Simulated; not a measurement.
Values are calculated unless marked as measured or tabulated.
Sb+, 50 electrons, occupied as [Kr] 4d10 5s2 5p2.

Code: a radial shooting solver on a logarithmic mesh with Libxc functionals. Model: scalar-relativistic Kohn-Sham, LDA (Slater exchange, Perdew-Wang correlation), spin-unpolarised, spherical densities, point nucleus.

Energy parts (eV):
total: -176211.543
kinetic: 184254.190
electron-nucleus: -425906.618
Hartree: 69912.536
exchange-correlation: -4471.651

Orbitals (lengths in bohr, moments of r in powers of bohr; <r^-3> diverges for s and p1/2; r(90%) holds 90 % of the orbital's charge):
orbital,occ.,eigenvalue (eV),<r^-3>,r(90%),<r^4>,<r^2>
1s,2,-30279.47,-,0.0511,3.134e-06,0.001096
2s,2,-4615.876,-,0.190,0.0005414,0.01776
2p,6,-4147.228,5032,0.174,0.0003895,0.01402
3s,2,-911.3385,-,0.487,0.02393,0.1253
3p,6,-758.5573,941.5,0.494,0.02522,0.1257
3d,10,-524.7197,129.8,0.481,0.02258,0.1108
4s,2,-157.0716,-,1.14,0.7440,0.7074
4p,6,-110.1782,176.3,1.25,1.065,0.8299
4d,10,-42.0992,17.10,1.59,2.819,1.253
5s,2,-20.9534,-,3.15,41.98,5.229
5p,2,-12.2279,15.52,3.95,103.7,8.052

The highest occupied level is 5p at -12.228 eV. For comparison, the ionisation energy in NIST's Atomic Spectra Database is 16.63 eV (measured). In exact Kohn-Sham theory the highest level is minus the ionisation energy, but local and semilocal functionals leave it too shallow, through self-interaction and a potential that decays too fast; potentials with the right tail come closer. Summed over all electrons, <r^2> = 47.72 bohr^2, which gives a Langevin (diamagnetic) susceptibility term of -37.8 x 10^-6 cm^3/mol.

Beside tabulated values, note that spin-unpolarised runs miss the spin-polarisation part of the exchange energy of open shells.

Cost: the calculation behind this took 0.12 s on one thread of Arm Neoverse V2. The host was shared with other jobs, which can slow a run.
